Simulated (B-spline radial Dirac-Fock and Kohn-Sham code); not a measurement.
# Photoemission from Pa³⁺ at Ga Kα (9251.7 eV), detector at θ = 30°, φ = 0°

System: protactinium as Pa³⁺ in the configuration [Rn] 5f2. The computed values come from an atomic code on a B-spline grid: Dirac-Hartree-Slater photoionisation with a Latter tail; cross sections with all multipoles, angular parameters from the dipole term and its interference with E2. Thresholds are orbital energies of the model. For linearly polarised light dσ/dΩ = σ/(4π) [1 + β P₂(cos θ) + (δ + γ cos²θ) sin θ cos φ], with θ from the polarisation vector and φ the angle between the beam and the projection of the electron momentum on the plane normal to the polarisation. The dipole factor is 1 + βP₂ and the non-dipole term is the rest of the bracket. Open shells are filled statistically over j.

```
subshell  threshold (eV)   σ (kb)     β      γ       δ  dipole factor  non-dipole term  dσ/dΩ (kb/sr)
      3s          5359.4     5.82  1.82   0.43  -0.006          2.139           +0.158           1.06
   3p1/2          5026.7     8.61  1.57   0.01  -0.002          1.979           +0.004           1.36
   3p3/2          4183.0     16.5  1.66  -0.02   0.026          2.037           +0.006           2.68
   3d3/2          3639.8     13.1  1.32   0.75   0.136          1.823           +0.349           2.26
   3d5/2          3466.7     16.8  1.23   0.87   0.137          1.770           +0.395           2.89
      4s          1386.3     1.82  1.85  -0.04  -0.006          2.154           -0.018          0.309
   4p1/2          1234.4     2.33  1.67   0.14  -0.008          2.041           +0.046          0.388
   4p3/2          1014.3     4.19  1.76   0.20   0.024          2.101           +0.088          0.729
   4d3/2           767.4     2.77  1.39   1.05   0.112          1.866           +0.448          0.509
   4d5/2           726.5     3.54  1.23   1.10   0.124          1.771           +0.476          0.632
   4f5/2           400.9    0.516  0.85   1.52   0.351          1.532           +0.747         0.0936
   4f7/2           390.2    0.621  0.81   1.52   0.364          1.507           +0.752          0.112
      5s           328.9    0.479  1.85  -0.09  -0.007          2.157           -0.038         0.0807
   5p1/2           269.6    0.561  1.68   0.19  -0.009          2.049           +0.066         0.0944
   5p3/2           217.6    0.977  1.78   0.26   0.023          2.111           +0.110          0.173
   5d3/2           129.6    0.522  1.39   1.10   0.107          1.870           +0.465         0.0969
   5d5/2           121.8    0.660  1.23   1.14   0.122          1.767           +0.489          0.119
   5f5/2           30.74  0.00695  0.84   1.52   0.347          1.526           +0.745        0.00126
   5f7/2           29.85  0.00820  0.80   1.52   0.360          1.501           +0.749        0.00147
      6s           73.33    0.100  1.85  -0.10  -0.007          2.157           -0.042         0.0168
   6p1/2           55.73    0.101  1.68   0.20  -0.009          2.051           +0.070         0.0171
   6p3/2           46.59    0.167  1.78   0.28   0.023          2.113           +0.115         0.0296
```
